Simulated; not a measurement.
Values are calculated unless marked as measured or tabulated.
Fm II, configuration [Hg] 5f12 6p4 7s1 6d2 (not the ground configuration).

Level of theory: Dirac Kohn-Sham, PBEsol, spin-unpolarised, spherical densities, finite nucleus; open shells fill j = l - 1/2 first; Fermi nuclear charge, rms radius 5.89 fm (estimated from 0.836 A^(1/3) + 0.57 fm) (a radial shooting solver on a logarithmic mesh with Libxc functionals).

Energy parts (Ry):
part                        energy
total                  -69742.3108
kinetic                 89744.2021
electron-nucleus      -184017.6699
Hartree                 25635.6579
exchange-correlation    -1104.5009

Orbitals (lengths in bohr, moments of r in powers of bohr; r(max) is where P^2 peaks; r(90%) holds 90 % of the orbital's charge):
| orbital | occ. | eigenvalue (Ry) | r(90%) | r(max) | <r^4> | small-component weight |
|---|---|---|---|---|---|---|
| 1s1/2 | 2 | -10444.55 | 0.0225 | 0.006924 | 1.243e-07 | 1.55e-01 |
| 2s1/2 | 2 | -2016.029 | 0.0789 | 0.04255 | 0.00001610 | 3.72e-02 |
| 2p1/2 | 2 | -1953.023 | 0.0677 | 0.02952 | 8.909e-06 | 3.75e-02 |
| 2p3/2 | 4 | -1523.549 | 0.0828 | 0.03955 | 0.00001968 | 3.05e-02 |
| 3s1/2 | 2 | -522.5754 | 0.192 | 0.1207 | 0.0005717 | 1.29e-02 |
| 3p1/2 | 2 | -493.0162 | 0.184 | 0.1110 | 0.0004752 | 1.29e-02 |
| 3p3/2 | 4 | -391.9253 | 0.212 | 0.1308 | 0.0008440 | 1.08e-02 |
| 3d3/2 | 4 | -345.2424 | 0.188 | 0.09983 | 0.0005222 | 1.07e-02 |
| 3d5/2 | 6 | -325.8095 | 0.196 | 0.1049 | 0.0006115 | 1.03e-02 |
| 4s1/2 | 2 | -139.8290 | 0.400 | 0.2677 | 0.01114 | 4.85e-03 |
| 4p1/2 | 2 | -126.0152 | 0.400 | 0.2627 | 0.01106 | 4.75e-03 |
| 4p3/2 | 4 | -98.56784 | 0.454 | 0.2999 | 0.01840 | 3.95e-03 |
| 4d3/2 | 4 | -76.70736 | 0.456 | 0.2865 | 0.01838 | 3.74e-03 |
| 4d5/2 | 6 | -71.83316 | 0.471 | 0.2968 | 0.02101 | 3.55e-03 |
| 4f5/2 | 6 | -43.01379 | 0.464 | 0.2475 | 0.01955 | 3.21e-03 |
| 4f7/2 | 8 | -41.65998 | 0.472 | 0.2519 | 0.02082 | 3.13e-03 |
| 5s1/2 | 2 | -32.70255 | 0.800 | 0.5443 | 0.1815 | 1.69e-03 |
| 5p1/2 | 2 | -26.97846 | 0.830 | 0.5550 | 0.2091 | 1.58e-03 |
| 5p3/2 | 4 | -19.86055 | 0.947 | 0.6293 | 0.3537 | 1.28e-03 |
| 5d3/2 | 4 | -11.47365 | 1.06 | 0.6661 | 0.5456 | 1.06e-03 |
| 5d5/2 | 6 | -10.42227 | 1.10 | 0.6894 | 0.6364 | 9.91e-04 |
| 5f5/2 | 6 | -1.28752 | 1.71 | 0.8177 | 4.292 | 5.32e-04 |
| 5f7/2 | 6 | -1.13967 | 1.78 | 0.8352 | 5.137 | 5.03e-04 |
| 6s1/2 | 2 | -5.22407 | 1.78 | 1.141 | 4.375 | 4.09e-04 |
| 6p1/2 | 2 | -3.50598 | 2.00 | 1.233 | 6.967 | 3.30e-04 |
| 6p3/2 | 2 | -2.38478 | 2.40 | 1.447 | 14.44 | 2.30e-04 |
| 6d3/2 | 2 | -0.65511 | 3.99 | 1.997 | 108.7 | 8.93e-05 |
| 6d5/2 | 0 | -0.59358 | 4.25 | 2.124 | 140.1 | 7.75e-05 |
| 7s1/2 | 1 | -0.80936 | 4.74 | 2.893 | 218.2 | 5.62e-05 |
| 7p1/2 | 0 | -0.50870 | 5.89 | 3.492 | 514.5 | 3.65e-05 |
| 7p3/2 | 0 | -0.40284 | 6.90 | 4.126 | 963.9 | 2.76e-05 |

The highest occupied level is 6d3/2 at -8.913 eV. Summed over all electrons, <r^2> = 72.82 bohr^2, which gives a Langevin (diamagnetic) susceptibility term of -57.7 x 10^-6 cm^3/mol. The electron density at the nucleus is 1.216e+07 e/bohr^3.

Run time: the run behind this took 0.25 s on one thread (processor not recorded).
